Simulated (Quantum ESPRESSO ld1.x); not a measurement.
All-electron atom: No4+ in [Rn] 5f11 6f1 (not the ground configuration). Method: Dirac Kohn-Sham, BLYP, spin-unpolarised, spherical densities, point nucleus; open shells fill j = l - 1/2 first; computed with ld1.x of Quantum ESPRESSO 7.5.

Unscreened Slater integrals over Kohn-Sham orbitals (cm^-1). Large and small components are both included. Empty in this configuration: 6f7/2.

integral          value
F0(6f5/2,6f5/2)   56247
F2(6f5/2,6f5/2)   30761
F4(6f5/2,6f5/2)   20684
F0(6f5/2,5f7/2)   72046
F2(6f5/2,5f7/2)   12017
F4(6f5/2,5f7/2)  4741.3
G2(6f5/2,5f7/2)  3308.9
G4(6f5/2,5f7/2)  2625.6
G6(6f5/2,5f7/2)  2074.9
F0(6f5/2,5f5/2)   72160
F2(6f5/2,5f5/2)   11704
F4(6f5/2,5f5/2)  4594.2
G0(6f5/2,5f5/2)  2886.2
G2(6f5/2,5f5/2)  3284.6
G4(6f5/2,5f5/2)  2591.4
F0(6f5/2,6p3/2)   69673
F2(6f5/2,6p3/2)   20031
G2(6f5/2,6p3/2)  6910.1
G4(6f5/2,6p3/2)  5002.1
F0(6f5/2,6f7/2)   55925
F2(6f5/2,6f7/2)   30587
F4(6f5/2,6f7/2)   20577
G2(6f5/2,6f7/2)   30575
G4(6f5/2,6f7/2)   20573
G6(6f5/2,6f7/2)   15292
F0(5f7/2,5f7/2)  206330
F2(5f7/2,5f7/2)  103740
F4(5f7/2,5f7/2)   68293
F6(5f7/2,5f7/2)   50367
F0(5f7/2,5f5/2)  208810
F2(5f7/2,5f5/2)  104970
F4(5f7/2,5f5/2)   69130
G2(5f7/2,5f5/2)  104770
G4(5f7/2,5f5/2)   69020
G6(5f7/2,5f5/2)   50919
F0(5f7/2,6p3/2)  152920
F2(5f7/2,6p3/2)   63949
G2(5f7/2,6p3/2)   35746
G4(5f7/2,6p3/2)   27472
F0(5f7/2,6f7/2)   71347
F2(5f7/2,6f7/2)   11807
F4(5f7/2,6f7/2)  4688.5
F6(5f7/2,6f7/2)  2828.5
G0(5f7/2,6f7/2)  2981.0
G2(5f7/2,6f7/2)  3392.8
G4(5f7/2,6f7/2)  2673.5
G6(5f7/2,6f7/2)  2108.5
F0(5f5/2,5f5/2)  211380
F2(5f5/2,5f5/2)  106340
F4(5f5/2,5f5/2)   70079
F0(5f5/2,6p3/2)  153770
F2(5f5/2,6p3/2)   63128
G2(5f5/2,6p3/2)   33918
G4(5f5/2,6p3/2)   26284
F0(5f5/2,6f7/2)   71463
F2(5f5/2,6f7/2)   11509
F4(5f5/2,6f7/2)  4553.2
G2(5f5/2,6f7/2)  3374.3
G4(5f5/2,6f7/2)  2642.8
G6(5f5/2,6f7/2)  2081.1
F0(6p3/2,6p3/2)  132190
F2(6p3/2,6p3/2)   72807
F0(6p3/2,6f7/2)   68938
F2(6p3/2,6f7/2)   19414
G2(6p3/2,6f7/2)  6231.3
G4(6p3/2,6f7/2)  4570.1
F0(6f7/2,6f7/2)   55611
F2(6f7/2,6f7/2)   30428
F4(6f7/2,6f7/2)   20486
F6(6f7/2,6f7/2)   15233

Cost: the run behind this took 0.87 s of wall time on one thread (processor not recorded).
